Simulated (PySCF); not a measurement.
Dipole moment and polarisability of `C/C=C/C#CC#N`

Compound: C6H5N.
Cartesian coordinates in Å at the GFN2-xTB level; atoms count from 1:
```
atom  x, y, z in Å
C1    -2.3462    0.6074    0.3694
C2    -0.9312    0.2838    0.6836
C3    -0.0268   -0.0754   -0.2306
C4     1.3038   -0.3737    0.0807
C5     2.4634   -0.6297    0.3316
C6     3.7569   -0.9216    0.6218
N7     4.8529   -1.1706    0.8697
H8    -2.5754    1.6249    0.6869
H9    -2.5484    0.5142   -0.6950
H10   -3.0131   -0.0593    0.9162
H11   -0.6428    0.3531    1.7246
H12   -0.2919   -0.1539   -1.2785
```

Level: PBE0/def2-SVPD (PySCF), static field, nuclei fixed, core orbitals frozen in the response. The polarisability tensor in these axes (au):

```
x   154.96 -26.92   4.57
y   -26.92  54.06   0.16
z     4.57   0.16  56.66
```

Task: What are the eigenvalues, a third of the trace, and Δα (Δα² = ½Σ(αi − αj)² over the three pairs)?

Result: Principal values 47.16, 56.65 and 161.87 au; mean 88.56 au = 13.12 Å³ = 14.60 × 10⁻⁴⁰ C²·m²/J; Δα = 110.28 au (125 % of the mean).

Task: What is the dipole moment, and where does it point?

Result: (-5.99, 1.45, -0.63) D, 6.20 D in size, pointing from the negative to the positive side. Measured along this direction, the outermost atoms are N7 at the negative end and H10 and H8 at the positive end.

Task: Traceless (Buckingham) quadrupole moment about the centre of nuclear charge: eigenvalues?

Result: -12.55, 3.59, 8.96 D·Å. The values depend on the origin, since the dipole doesn't vanish. The electronic extent ⟨r²⟩ about the same centre is 1300 bohr², a root-mean-square distance of 2.75 Å for the 48 electrons.

Task: What would n − 1 = 2πNα be for an ideal gas of these molecules at 500 K and 1 atm, electronic part alone?

Result: N = p/kT = 1.4678 × 10¹⁹ cm⁻³, so n − 1 = 2π × N × 13.12 × 10⁻²⁴ cm³ = 1210 × 10⁻⁶ at long wavelengths, for an ideal gas.

Task: Give the principal axes and the span of the nuclei along them.

Result: Largest value along (0.97, -0.24, 0.04), where the nuclei span 7.89 Å; middle along (-0.01, 0.14, 0.99), 3.05 Å; least along (0.25, 0.96, -0.13), 1.76 Å. The response follows the extents in order.

Geometry: GFN2-xTB; no solvent, vibrations or thermal averaging.

Cost: the TDDFT PBE0/def2-SVPD run behind this (12 atoms in its input) needed 43 s of wall time on one thread of Intel Xeon at 2.5 GHz, with a peak memory of 0.86 GiB. The host was shared with other jobs, which can slow a run.
